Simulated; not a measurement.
La5+, configuration [Kr] 4d10 5s1.75 5p4 6s0.25 (fractional occupations, a model configuration).

Calculated with a radial shooting solver on a logarithmic mesh with Libxc functionals: Dirac Kohn-Sham, LDA (Slater exchange, Perdew-Wang correlation), spin-unpolarised, spherical densities, point nucleus; open shells are shared between the two j in proportion to 2j + 1.

Energy parts (Ry):
| part | energy |
|---|---|
| total | -16970.1290 |
| kinetic | 18158.3831 |
| electron-nucleus | -41091.3895 |
| Hartree | 6354.0473 |
| exchange-correlation | -391.1698 |

Orbitals (lengths in bohr, moments of r in powers of bohr; r(max) is where P^2 peaks):
| orbital | occ. | eigenvalue (Ry) | <r> | <1/r> | r(max) | small-component weight |
|---|---|---|---|---|---|---|
| 1s1/2 | 2 | -2847.054 | 0.02509 | 61.97 | 0.01609 | 4.44e-02 |
| 2s1/2 | 2 | -456.5964 | 0.1071 | 14.58 | 0.09117 | 9.60e-03 |
| 2p1/2 | 2 | -431.0451 | 0.08994 | 14.57 | 0.06951 | 9.65e-03 |
| 2p3/2 | 4 | -400.7176 | 0.09604 | 13.24 | 0.07468 | 9.09e-03 |
| 3s1/2 | 2 | -100.8514 | 0.2852 | 5.247 | 0.2609 | 2.92e-03 |
| 3p1/2 | 2 | -90.05832 | 0.2749 | 5.163 | 0.2474 | 2.86e-03 |
| 3p3/2 | 4 | -84.14916 | 0.2870 | 4.833 | 0.2587 | 2.71e-03 |
| 3d3/2 | 4 | -65.17565 | 0.2578 | 4.699 | 0.2081 | 2.59e-03 |
| 3d5/2 | 6 | -63.90984 | 0.2616 | 4.615 | 0.2113 | 2.55e-03 |
| 4s1/2 | 2 | -23.55635 | 0.6537 | 2.177 | 0.6082 | 9.02e-04 |
| 4p1/2 | 2 | -19.58052 | 0.6735 | 2.075 | 0.6184 | 8.38e-04 |
| 4p3/2 | 4 | -18.30878 | 0.7006 | 1.966 | 0.6428 | 7.87e-04 |
| 4d3/2 | 4 | -11.77220 | 0.7583 | 1.751 | 0.6661 | 6.48e-04 |
| 4d5/2 | 6 | -11.55025 | 0.7677 | 1.724 | 0.6742 | 6.34e-04 |
| 5s1/2 | 1.75 | -6.57716 | 1.483 | 0.9025 | 1.375 | 2.28e-04 |
| 5p1/2 | 1.33333 | -5.39403 | 1.614 | 0.8215 | 1.482 | 1.95e-04 |
| 5p3/2 | 2.66667 | -5.16244 | 1.672 | 0.7874 | 1.539 | 1.84e-04 |
| 5d3/2 | 0 | -3.43496 | 2.054 | 0.6327 | 1.859 | 1.26e-04 |
| 5d5/2 | 0 | -3.40230 | 2.073 | 0.6263 | 1.878 | 1.25e-04 |
| 6s1/2 | 0.25 | -2.81093 | 2.954 | 0.4475 | 2.870 | 7.82e-05 |
| 6p1/2 | 0 | -2.40642 | 3.244 | 0.4081 | 3.160 | 6.80e-05 |
| 6p3/2 | 0 | -2.33814 | 3.331 | 0.3963 | 3.254 | 6.55e-05 |
| 7s1/2 | 0 | -1.54365 | 5.036 | 0.2658 | 5.143 | 3.78e-05 |

The highest occupied level is 6s1/2 at -38.245 eV. The configuration is held as typed, so some empty levels lie below it. The density falls to 0.001 e/bohr^3 at r = 3.46 bohr. Summed over all electrons, <r^2> = 31.58 bohr^2, which gives a Langevin (diamagnetic) susceptibility term of -25 x 10^-6 cm^3/mol.

The calculation behind this took 0.18 s (wall time) on one thread (processor not recorded).
